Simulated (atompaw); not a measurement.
LDA (PW92) PAW (atompaw) dataset for Ra, scalar-relativistic all-electron reference.

atompaw 4.2.0.5 input, output lines left out:

```
Ra 88
LDA-PW scalarrelativistic loggrid 2001 logderivrange -5 5 251
7 7 6 4 0 0
7 1 0
6 2 0
0 0 0
c
c
c
c
c
v
v
c
c
c
c
v
v
c
c
c
v
c
2
3.00 2.45 2.50 2.70
n
n
y
0.35
n
custom rrkj gramschmidtortho gaussian
3 -0.5 vpsmatchnc
2.10
3.00
2.50
3.00
3.00
3.00
```

All-electron outer shells of the reference configuration (LDA (PW92), scalar-relativistic, ld1.x):

```
shell  level (eV)  outermost node (bohr)  outermost maximum (bohr)
   5p     -159.61                   0.43                      0.77
   5d      -69.26                   0.46                      0.88
   6s      -35.19                   0.86                      1.51
   6p      -16.70                   0.98                      1.84
   7s       -3.42                   1.99                      4.00
   6d       -1.43                   1.22                      3.03
   7p       -1.06                   2.56                      5.74
```

(1) Does the generator finish with these settings?

## Answers

(1) No. atompaw 4.2.0.5 stopped with "atompaw: The overlap operator has at least one negative eigenvalue!": the overlap operator built from these waves and projectors is not positive definite.

The atompaw run behind this lasted 9 s of wall time on one thread (processor not recorded).
